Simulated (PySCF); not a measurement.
All values below come from CAM-B3LYP-D3(BJ)/def2-TZVP // B3LYP-D3(BJ)/def2-SVP (PySCF 2.14.0). Gas-phase values, no solvent. One relaxed conformer stands for a flexible species; it need not be the lowest. Delta-SCF ions had no search for a lower state. Excitations are Tamm–Dancoff values on a coarser integration grid. The basis has no diffuse functions, so Rydberg states are missing or too high.

Reference species (SMILES): `[SiH2](OC)CC#N` (neutral, multiplicity 1).

```
Quantity                                  Result
--------------------------------------  --------
vertical ionisation energy (Delta-SCF)  10.91 eV
S1–T1 gap (TDA)                          1.16 eV
S1 oscillator strength                     0.001
```

Changed species: `CO[SiH2]C[SiH2]CC#N` (n = 2; the reference has n = 1).

Q: Give the shifts of the vertical ionisation energy (Delta-SCF), S1–T1 gap (TDA) and S1 oscillator strength.

A: the vertical ionisation energy (Delta-SCF) drops by 0.36 eV, to 10.55 eV; the S1–T1 gap (TDA) decreases by 0.10 eV, to 1.06 eV; the S1 oscillator strength hardly moves.
